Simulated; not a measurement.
A set of 12 reactions (silylene loss), with CCSD(T)/CBS values in kJ/mol:

```csv
reaction,ΔE
`[CH3][SnH]([AlH2])[SiH3]` → `[CH3][SnH2][AlH2]` + `[SiH2]`,271.5
`Cl[Si](Cl)(Cl)Br` → `ClBr` + `Cl[Si]Cl`,459.3
`N=C(O)[SiH2][SiH3]` → `N=C(O)[SiH3]` + `[SiH2]`,240.0
`[NH2][Al]([OH])[SiH3]` → `[NH2][AlH][OH]` + `[SiH2]`,244.0
`[NH2][GaH][SiH2][SiH3]` → `[NH2][GaH][SiH3]` + `[SiH2]`,246.6
`[AlH2][Se][SiH3]` → `[AlH2][SeH]` + `[SiH2]`,301.6
`[SiH3][B]1[O][GeH2]1` → `[BH]1[O][GeH2]1` + `[SiH2]`,236.5
`[SiH3][Si]1(Cl)CN1` → `Cl[SiH]1CN1` + `[SiH2]`,244.0
`[NH2][Ge][O][SiH3]` → `[NH2][Ge][OH]` + `[SiH2]`,342.0
`O[SiH](O)[Si](F)(F)F` → `O[SiH](O)F` + `F[Si]F`,109.4
`[SiH3][O][Sn][Cl]` → `[OH][Sn][Cl]` + `[SiH2]`,348.4
`[CH3][SbH][SiH3]` → `[CH3][SbH2]` + `[SiH2]`,272.0
```

Program: an electronic-structure code. Geometries: PBE0-D4/def2-TZVP. ΔE: electronic, gas phase. CCSD(T)/CBS is the MP2 limit (def2-TZVPP, def2-QZVPP) plus CCSD(T) − MP2 in def2-TZVPP, frozen cores. This one scheme is used for every species. Functionals use def2-TZVPP. B3LYP here is the variant with VWN-RPA as its local correlation; programs differ in this. Elements past krypton have def2 core potentials. For Br, Ga, Ge, Sb, Se, Sn outer-core shells are correlated without core-valence functions, which leaves a few kJ/mol of doubt a bond. Scalar relativity is left out up to krypton. One conformer a species, not always the lowest.

(1) Give the mean, mean absolute and largest difference (level minus CCSD(T)/CBS, kJ/mol) for: PBE-D4, r2SCAN-D4, PBE0-D4, B3LYP-D4, ωB97X-V, ωB97M-V, B2PLYP, B3LYP, MP2/def2-TZVPP, SCS-MP2/def2-TZVPP, CCSD(T)/def2-TZVPP, MP2/def2-QZVPP, SCS-MP2/def2-QZVPP, HF/CBS(def2). (Best estimate.)

The largest T1 diagnostic in the set is 0.017, for `[BH]1[O][GeH2]1` (customary mark 0.02).

CCSD(T)/CBS is a level of theory with its own doubt, and the functionals carry their triple-zeta basis error, so these figures describe this set and don't rank the functionals.

Answers

(1) The calculation gave: 
| level | mean | mean absolute | largest |
| --- | --- | --- | --- |
| PBE-D4 | 3.8 | 12.5 | -29.3 |
| r2SCAN-D4 | 20.0 | 20.0 | 25.2 |
| PBE0-D4 | 13.4 | 13.4 | 20.9 |
| B3LYP-D4 | -6.1 | 6.1 | -27.5 |
| ωB97X-V | 8.0 | 8.0 | 11.3 |
| ωB97M-V | -9.4 | 9.4 | -16.1 |
| B2PLYP | -7.8 | 7.8 | -20.3 |
| B3LYP | -20.4 | 20.4 | -51.7 |
| MP2/def2-TZVPP | 12.0 | 12.0 | 30.1 |
| SCS-MP2/def2-TZVPP | -1.1 | 4.8 | 8.1 |
| CCSD(T)/def2-TZVPP | -7.4 | 7.4 | -12.1 |
| MP2/def2-QZVPP | 16.3 | 16.3 | 33.4 |
| SCS-MP2/def2-QZVPP | 3.4 | 4.3 | 12.0 |
| HF/CBS(def2) | -19.6 | 20.1 | -31.2 |

Wall times of runs on species here (2 to 13 atoms): PBE-D4/def2-TZVPP single point (27 runs), 0.3 to 5.5 s each on 2 to 4 threads, plus one NVIDIA H100 GPU for one of the runs; B97M-V/def2-TZVPP single point (22 runs), 0.65 to 15 s each on 2 to 4 threads; CCSD(T)/def2-QZVPP single point (7 runs), 2.1 to 78 s each on 2 to 4 threads, plus one NVIDIA H100 GPU for 3 of the runs; PBE0-D4/def2-TZVP vibrational analysis (22 runs), 0.9 s to 3.9 min each on 2 to 4 threads. They ran on various AMD EPYC, Arm Neoverse and Intel Xeon processors (where recorded). Some hosts and some GPUs were shared, so the times are rough. The program was a development build.
